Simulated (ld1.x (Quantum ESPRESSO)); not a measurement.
## Cutoff test, arsenic, RRKJ

| Property | Result |
| --- | --- |
| Element | arsenic (As) |
| Generator | ld1.x (Quantum ESPRESSO) 7.5 |
| Type | norm-conserving RRKJ (Kleinman–Bylander form) |
| Functional | BLYP |
| Relativity | scalar-relativistic |
| Frozen core | [Ne] |
| Valence charge | 23 |
| Reference configuration | 3s2 3p6 3d10 4s2 4p1 (charge +2) |
| Partial waves | 3p (bound): rc 0.90 bohr; 3d (bound): rc 1.20 bohr; 3s (bound): rc 0.95 bohr |
| Local potential | the s channel |
| Core correction | none |
| rho0 | 0.005 |

Occupied shells without a wave of their own: 4p, 4s. They enter only through the test configuration that unscreens the potential.

The pseudo-atom Hamiltonian at the reference potential is diagonalised in spherical Bessel functions j_l(qr) that vanish at 20 bohr, with q² up to the cutoff. All-electron valence levels (Ry): 3p -11.3766, 4p -1.6649, 3d -4.5428, 3s -15.5312, 4s -2.4578.

Q: How do the lowest levels (Ry) of each channel move with the cutoff, and are there ghosts?

A:

```json
{"cutoff (Ry)": "8", "p #1": "-3.6207", "p #2": "-0.8676", "p #3": "-0.3773", "d #1": "-0.8831", "s #1": "-11.6031", "s #2": "-1.7500", "f #1": "-0.3122", "f #2": "-0.1713", "Σ f·Δε (mRy)": "93667.5"}
{"cutoff (Ry)": "21", "p #1": "-7.1438", "p #2": "-1.2285", "p #3": "-0.4824", "d #1": "-1.1599", "s #1": "-15.0856", "s #2": "-2.4110", "f #1": "-0.3130", "f #2": "-0.1720", "Σ f·Δε (mRy)": "61113.1"}
{"cutoff (Ry)": "50", "p #1": "-10.5817", "p #2": "-1.5723", "p #3": "-0.5719", "d #1": "-2.4621", "s #1": "-15.4275", "s #2": "-2.6575", "f #1": "-0.3132", "f #2": "-0.1721", "Σ f·Δε (mRy)": "25943.3"}
{"cutoff (Ry)": "90", "p #1": "-11.3321", "p #2": "-1.7010", "p #3": "-0.6039", "d #1": "-4.3651", "s #1": "-15.5183", "s #2": "-2.6616", "f #1": "-0.3132", "f #2": "-0.1721", "Σ f·Δε (mRy)": "2092.8"}
{"cutoff (Ry)": "180", "p #1": "-11.3766", "p #2": "-1.7135", "p #3": "-0.6071", "d #1": "-4.5425", "s #1": "-15.5297", "s #2": "-2.6661", "f #1": "-0.3132", "f #2": "-0.1722", "Σ f·Δε (mRy)": "7.1"}
{"cutoff (Ry)": "350", "p #1": "-11.3766", "p #2": "-1.7137", "p #3": "-0.6071", "d #1": "-4.5428", "s #1": "-15.5311", "s #2": "-2.6664", "f #1": "-0.3132", "f #2": "-0.1722", "Σ f·Δε (mRy)": "0.1"}
{"cutoff (Ry)": "400", "p #1": "-11.3766", "p #2": "-1.7137", "p #3": "-0.6071", "d #1": "-4.5428", "s #1": "-15.5311", "s #2": "-2.6664", "f #1": "-0.3132", "f #2": "-0.1722", "Σ f·Δε (mRy)": "0.0"}
```

Result: no extra level below or beside the all-electron valence levels (p, d, s, f tested); 10 mRy is reached at 180 Ry and 1 mRy at 260 Ry.

The potential misses its own reference levels by up to 2.8 eV, so it is not fit for use. Its largest configuration-test error is -4710 meV.

Cost: the run behind this took 8.5 s (wall time) on one thread (processor not recorded).
